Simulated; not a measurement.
Reactions of C2H7FGeO2 (`C[O][GeH]([F])[O]C`).

Isolated molecules relaxed with PBE0-D4/def2-TZVP; ΔE leaves out vibrations. CCSD(T)/CBS adds triple-zeta CCSD(T) − MP2 to the extrapolated MP2 energy (def2 sets, frozen cores). This one scheme is used for every species, atoms too. DFT in def2-TZVPP. No spin–orbit coupling; open shells (•) take unrestricted orbitals. Spin–orbit coupling would lower the free atoms: a little for C, F, O; clearly for Ge. For Ge outer-core shells are correlated without core-valence functions, so the limit isn't a true one: a few kJ/mol of doubt a bond, and 10 to 20 or more in all where bonds break to atoms. Scalar relativity is left out up to krypton. Each species was taken in one conformer, which may not be the lowest.

```json
{"reaction": "`C[O][GeH]([F])[O]C` + `[AlH3]` → `C[O][GeH]([F])[AlH2]` + CH₃OH", "CCSD/CBS(def2) (kcal/mol)": "5.2", "ωB97M-V (kcal/mol)": "5.5", "ωB97X-V (kcal/mol)": "6.0", "B2PLYP (kcal/mol)": "5.5"}
{"reaction": "`C[O][GeH]([F])[O]C` + `[NH2][GeH]([F])[Cl]` → `C[NH][GeH]([F])[Cl]` + `C[O][GeH]([OH])[F]`", "CCSD/CBS(def2) (kcal/mol)": "-4.1", "ωB97M-V (kcal/mol)": "-3.7", "ωB97X-V (kcal/mol)": "-3.4", "B2PLYP (kcal/mol)": "-3.5"}
{"reaction": "`C[O][GeH]([F])[O]C` + `C=CC(F)S` → `C[O][GeH]([SH])[O]C` + `C=CC(F)F`", "CCSD/CBS(def2) (kcal/mol)": "6.9", "ωB97M-V (kcal/mol)": "5.8", "ωB97X-V (kcal/mol)": "6.0", "B2PLYP (kcal/mol)": "7.0"}
{"reaction": "`C[O][GeH]([F])[O]C` → 2 C• + F• + Ge• + 7 H• + 2 O•", "CCSD/CBS(def2) (kcal/mol)": "1141.5", "ωB97M-V (kcal/mol)": "1154.4", "ωB97X-V (kcal/mol)": "1159.1", "B2PLYP (kcal/mol)": "1143.0"}
{"reaction": "`C[O][GeH]([F])[O]C` + `[SiH3]O[SiH](S)Cl` → `C[O][GeH]([F])[SH]` + `CO[SiH](Cl)O[SiH3]`", "CCSD/CBS(def2) (kcal/mol)": "-14.9", "ωB97M-V (kcal/mol)": "-15.2", "ωB97X-V (kcal/mol)": "-14.5", "B2PLYP (kcal/mol)": "-15.2"}
{"reaction": "`C[O][GeH]([F])[O]C` + `CC(C)N` → `C[O][GeH]([NH]C(C)C)[O]C` + H–F", "CCSD/CBS(def2) (kcal/mol)": "15.0", "ωB97M-V (kcal/mol)": "16.4", "ωB97X-V (kcal/mol)": "17.0", "B2PLYP (kcal/mol)": "18.1"}
```

(1) Give the CCSD(T)/CBS values in the same order. (An estimate is asked.)

Largest T1 diagnostic: 0.012, for `C[O][GeH]([F])[AlH2]`.

Results:

(1) Computed: 5.2, -4.2, 6.9, 1159.3, -14.7, 14.0 kcal/mol.

Wall-clock times of runs on species here (2 to 24 atoms): PBE0-D4/def2-TZVPP single point (16 runs), 0.15 to 11 s each on 2 to 6 threads, plus one NVIDIA H100 GPU for 4 of the runs; wB97X-V/def2-TZVPP single point (16 runs), 0.4 to 14 s each on 2 to 6 threads, plus one NVIDIA H100 GPU for 4 of the runs; CCSD(T)/def2-TZVPP single point (16 runs), 0.25 s to 4.5 min each on 2 to 6 threads, plus one NVIDIA H100 GPU for 7 of the runs; PBE0-D4/def2-TZVP vibrational analysis (8 runs), 1.2 s to 4.4 min each on 2 to 4 threads, plus one NVIDIA H100 GPU for one of the runs. They ran on various AMD EPYC, Arm Neoverse and Intel Xeon processors (where recorded). Some hosts and some GPUs were shared with other jobs. The program was a development build.
